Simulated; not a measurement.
Values are calculated unless marked as measured or tabulated.
Task: Species: Rn II. Configuration: [Hg] 6p5. Level of theory: Dirac Kohn-Sham, revPBE, spin-unpolarised, spherical densities, point nucleus; open shells fill j = l - 1/2 first (a radial shooting solver on a logarithmic mesh with Libxc functionals). Some entries of the table are withheld. Estimate them.

| orbital | occ. | eigenvalue (eV) | <r^2> (bohr^2) | <r> (bohr) |
|---|---|---|---|---|
| 1s1/2 | 2 | -98466.72 | 0.0003148 | 0.01503 |
| 2s1/2 | 2 | -17919.52 | 0.004692 | 0.06249 |
| 2p1/2 | 2 | -17235.42 | 0.003277 | 0.05102 |
| 2p3/2 | 4 | -14483.83 | 0.004452 | 0.06045 |
| 3s1/2 | 2 | -4400.651 | 0.03035 | 0.1625 |
| 3p1/2 | 2 | -4091.610 | (1) | 0.1532 |
| 3p3/2 | 4 | -3469.221 | (2) | 0.1703 |
| 3d3/2 | 4 | (3) | 0.02553 | 0.1475 |
| 3d5/2 | 6 | (4) | 0.02721 | 0.1526 |
| 4s1/2 | 2 | -1055.838 | 0.1435 | 0.3564 |
| 4p1/2 | 2 | -919.8351 | 0.1446 | 0.3563 |
| 4p3/2 | 4 | -763.4119 | 0.1742 | 0.3915 |
| 4d3/2 | 4 | -544.0625 | 0.1777 | 0.3924 |
| 4d5/2 | 6 | -514.9333 | 0.1875 | 0.4033 |
| 4f5/2 | 6 | -228.6499 | 0.1937 | 0.4044 |
| 4f7/2 | 8 | -221.6101 | 0.1992 | 0.4102 |
| 5s1/2 | 2 | -209.7978 | 0.6627 | 0.7696 |
| 5p1/2 | 2 | -160.6140 | 0.7408 | 0.8116 |
| 5p3/2 | 4 | -127.9550 | 0.9019 | 0.8956 |
| 5d3/2 | 4 | -57.6426 | 1.278 | 1.057 |
| 5d5/2 | 6 | -53.2218 | 1.364 | 1.091 |
| 6s1/2 | 2 | -30.3599 | 3.811 | 1.843 |
| 6p1/2 | 2 | -18.6267 | (5) | 2.154 |
| 6p3/2 | 3 | -14.6949 | (6) | 2.440 |
| 7s1/2 | 0 | -5.6812 | 27.00 | (7) |

Result: 
(1) 3p1/2 <r^2> (bohr^2): 0.02747
(2) 3p3/2 <r^2> (bohr^2): 0.03371
(3) 3d3/2 eigenvalue (eV): -2970.089
(4) 3d5/2 eigenvalue (eV): -2839.851
(5) 6p1/2 <r^2> (bohr^2): 5.250
(6) 6p3/2 <r^2> (bohr^2): 6.751
(7) 7s1/2 <r> (bohr): 4.915

Cost: the calculation behind this needed 0.26 s on one thread (processor not recorded).
